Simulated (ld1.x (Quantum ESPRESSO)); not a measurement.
u(r) = r·R(r): atom against pseudo-atom (neptunium)

Columns: radius, all-electron u(r) and pseudo u(r) of the 5f shell (level -4.41 eV) of neptunium in the configuration [Xe] 4f14 5d10 5f4 6s2 6p6 6d1 7s2 7p0; LDA (PZ), scalar-relativistic, TM semilocal scheme, ld1.x (Quantum ESPRESSO) 7.5.

| r (bohr) | all-electron | pseudo |
| --- | --- | --- |
| 0.118 | 0.2267 | -0.0019 |
| 0.235 | 0.4448 | -0.0269 |
| 0.353 | 0.2327 | -0.1150 |
| 0.470 | -0.1350 | -0.2827 |
| 0.588 | -0.4675 | -0.5034 |
| 0.705 | -0.6976 | -0.7116 |
| 0.822 | -0.8308 | -0.8565 |
| 0.940 | -0.8898 | -0.9217 |
| 1.058 | -0.8975 | -0.9219 |
| 1.175 | -0.8730 | -0.8854 |
| 1.292 | -0.8300 | -0.8338 |
| 1.410 | -0.7768 | -0.7773 |
| 1.528 | -0.7195 | -0.7195 |
| 1.645 | -0.6622 | -0.6622 |
| 1.763 | -0.6062 | -0.6062 |
| 1.880 | -0.5537 | -0.5537 |
| 1.998 | -0.5043 | -0.5043 |
| 2.115 | -0.4592 | -0.4592 |
| 2.232 | -0.4179 | -0.4179 |
| 2.350 | -0.3799 | -0.3799 |
| 2.468 | -0.3455 | -0.3455 |
| 2.585 | -0.3147 | -0.3147 |
| 2.702 | -0.2867 | -0.2867 |
| 2.820 | -0.2612 | -0.2612 |
| 2.938 | -0.2382 | -0.2382 |
| 3.055 | -0.2176 | -0.2176 |

Task: How many radial nodes do the two functions have?

Result: The all-electron 5f function has n − l − 1 = 1; the pseudo-wave has 0, since the states of the same l below it are removed with the core.

Task: At about which radius was the pseudo-wave matched?

Result: 1.60 bohr. The columns agree to 0.0005 from 1.41 bohr on; several derivatives are matched, so the curves merge somewhat inside the radius.

Task: Is the pseudo-wave norm-conserving?

Result: Yes: the TM semilocal scheme keeps the norm inside the radius equal to the all-electron one, which fixes the energy derivative of the logarithmic derivative at the level.

Timing: the run behind this took 2.8 s (wall time) on one thread (processor not recorded).
